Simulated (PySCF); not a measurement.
Point-charge models of `CS[SiH2]N[SiH2]N(C)C` against its computed dipole.

Coordinates (GFN2-xTB, Å) and charges (e) from the PBE0/pcSseg-1 density (PySCF):

```csv
atom,x,y,z,Mulliken,IAO,Hirshfeld,ESP-fitted
C1,4.749,-0.992,-0.163,-0.3994,-0.4987,-0.1147,-0.3057
S2,3.105,-1.292,-0.874,-0.3412,-0.1984,-0.1133,-0.2980
Si3,2.004,0.163,0.245,+0.7347,+0.8433,+0.3378,+0.4436
N4,0.394,0.016,-0.304,-0.8417,-0.9479,-0.3252,-0.7503
Si5,-0.887,1.117,0.076,+0.8987,+1.0089,+0.3924,+0.6411
N6,-2.345,0.274,-0.248,-0.7856,-0.5092,-0.1744,-0.1865
C7,-2.540,-1.101,0.145,-0.0793,-0.3004,-0.0705,-0.3350
C8,-3.589,0.989,-0.358,-0.0698,-0.2974,-0.0692,-0.4561
H9,5.437,-1.674,-0.651,+0.1622,+0.1723,+0.0538,+0.1788
H10,5.045,0.035,-0.354,+0.1521,+0.1552,+0.0456,+0.1212
H11,4.726,-1.186,0.904,+0.1526,+0.1552,+0.0459,+0.1203
H12,2.111,-0.170,1.666,-0.0923,-0.1539,-0.0871,-0.0648
H13,2.604,1.474,-0.009,-0.1002,-0.1613,-0.0879,-0.0703
H14,0.238,-0.580,-1.102,+0.2279,+0.2763,+0.1184,+0.3743
H15,-0.617,1.514,1.464,-0.1386,-0.1788,-0.0933,-0.1160
H16,-0.901,2.293,-0.796,-0.1274,-0.1645,-0.0901,-0.1420
H17,-3.063,-1.175,1.106,+0.0963,+0.1186,+0.0327,+0.1258
H18,-3.141,-1.618,-0.610,+0.1095,+0.1341,+0.0390,+0.1236
H19,-1.578,-1.598,0.234,+0.1201,+0.1491,+0.0425,+0.1319
H20,-3.401,2.004,-0.695,+0.1144,+0.1446,+0.0452,+0.1541
H21,-4.242,0.490,-1.081,+0.1090,+0.1353,+0.0400,+0.1590
H22,-4.118,1.036,0.602,+0.0980,+0.1175,+0.0324,+0.1511
```

Question: Form Σ q r in debye for every column and set it beside the full dipole.

Answer: The full density gives (-0.57, 0.30, 0.61) D, 0.89 D in size; dipole vectors point from the negative to the positive end.

```
    scheme     μx    μy    μz  size (D)  share of the full size (%)  angle to the full dipole (°)
  Mulliken  -1.12  2.10  2.30      3.31                         371                            24
       IAO  -0.36  1.41  1.00      1.76                         197                            38
 Hirshfeld  -0.54  0.05  0.03      0.54                          61                            46
ESP-fitted  -0.52  0.32  0.66      0.90                         101                             5
```

Question: Which set comes closest?

Answer: Length of the difference vector: ESP-fitted 0.07 D, Hirshfeld 0.64 D, IAO 1.19 D, Mulliken 2.53 D. Closest: ESP-fitted. ESP charges are fitted to the potential around the molecule, whose slowest-falling term is the dipole's. The schemes that divide the density aren't constrained to reproduce the dipole.

Question: What is left for the Hirshfeld atoms' own dipoles?

Answer: The shares of the density sum to the whole, so what Σ q r misses lies in dipoles about the nuclei. The atomic dipoles sum to (-0.57, 0.30, 0.61) − (-0.54, 0.05, 0.03) = (-0.03, 0.25, 0.58) D, 0.64 D in size.

Question: With the origin at the mean of the coordinates, (0.000, 0.001, -0.036) Å, which are the largest single terms, by size, of the Hirshfeld dipole along the direction of the full one?

Answer: Si5 +1.94, C1 +1.92, Si3 -1.69, S2 +1.64, N6 -1.22 D; all 22 atoms together +0.38 D. The single terms depend on the origin, their sum doesn't.

Question: Give the size of the full dipole in other units.

Answer: 0.89 D = 0.352 au = 0.186 e·Å = 2.98 × 10⁻³⁰ C·m.

Isolated species at its GFN2-xTB geometry (one conformer only).

The run behind these numbers computed NMR shieldings as well. The run took 2.6 min wall (with the writing of density and orbital grids) on an Intel Xeon at 2.50 GHz with one thread, no GPU, shared host with 64 logical CPUs at a one-minute load of 55, and the process peaked at 1.0 GiB of memory.

Conformer computed: `[CH3:1][S:2][SiH2:3][NH:4][SiH2:5][N:6]([CH3:7])[CH3:8]`: C1–S2–Si3–N4 180°, S2–Si3–N4–Si5 -170°, Si3–N4–Si5–N6 -161°, N4–Si5–N6–C7 43°.
